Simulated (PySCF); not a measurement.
**Y(SMe)3 (SMILES C[S][Y]([S]C)[S]C): shieldings with and without spin–orbit coupling**

Geometry:
| atom | x (Å) | y (Å) | z (Å) |
| --- | --- | --- | --- |
| Y1 | -0.207 | -0.028 | -0.220 |
| S2 | 1.920 | -1.328 | 0.264 |
| C3 | 3.228 | -0.465 | -0.685 |
| H4 | 3.071 | -0.559 | -1.769 |
| H5 | 4.189 | -0.933 | -0.434 |
| H6 | 3.288 | 0.600 | -0.420 |
| S7 | -0.181 | 1.789 | -1.960 |
| C8 | -1.744 | 2.381 | -1.215 |
| H9 | -2.094 | 1.772 | -0.352 |
| H10 | -2.551 | 2.363 | -1.959 |
| H11 | -1.617 | 3.408 | -0.846 |
| S12 | -2.261 | -0.510 | 1.167 |
| C13 | -1.405 | -1.905 | 1.986 |
| H14 | -0.355 | -2.037 | 1.654 |
| H15 | -1.938 | -2.844 | 1.783 |
| H16 | -1.376 | -1.738 | 3.072 |

[PySCF integrals, density fitting: GIAO shieldings; PBE0/pcSseg-1 (x2c-TZVPall-2c with s functions decontracted on Y, pcSseg-1 with s functions decontracted on S), isolated molecule, finite nuclei, PBE0-D3(BJ)/def2-SVP geometry]

Equivalent atoms are averaged.

Isotropic shieldings, spin-free X2C:
```csv
atoms,σ (ppm)
Y1,1554
S2/S7/S12,361.3
C3/C8/C13,172.3
H4/H5/H6/H9/H10/H11/H14/H15/H16,28.64
```

Question: Give the shieldings of the two-component calculation and the changes.

Answer: 
```json
{"atoms": "Y1", "place against the nearest atom past Zn": "itself", "spin change": "+307", "σ, full (ppm)": "1861"}
{"atoms": "S2/S7/S12", "place against the nearest atom past Zn": "bonded", "spin change": "+20.9", "σ, full (ppm)": "382.2"}
{"atoms": "C3/C8/C13", "place against the nearest atom past Zn": "2 bonds away", "spin change": "+2.7", "σ, full (ppm)": "175.0"}
{"atoms": "H4/H5/H6/H9/H10/H11/H14/H15/H16", "place against the nearest atom past Zn": "3 bonds away", "spin change": "-0.04", "σ, full (ppm)": "28.61"}
```

Spin change: spin–orbit X2C less spin-free X2C; at a heavy nucleus it also holds the spin-dependent field terms, which shield all compounds of the element alike (a few ppm at F already). Among H and C the largest spin change is at C3/C8/C13 (2 bonds away): shielded by 2.7 ppm, so its chemical shift falls against a spin-free estimate.

Question: How much does spin–orbit coupling lower the total energy, and what happens to the HOMO–LUMO gap?

Answer: With screened-nuclear spin–orbit coupling the energy falls by 4.4 eV, nearly all of it in the cores of the heavy atoms; the gap stays at 4.71 eV.

Cost: of two timed runs behind this (inputs of 16 atoms), the shorter took 2.5 min of wall time and the longer 8.7 min, on one thread of Arm Neoverse V2. The hosts were shared with other jobs, which can slow a run.
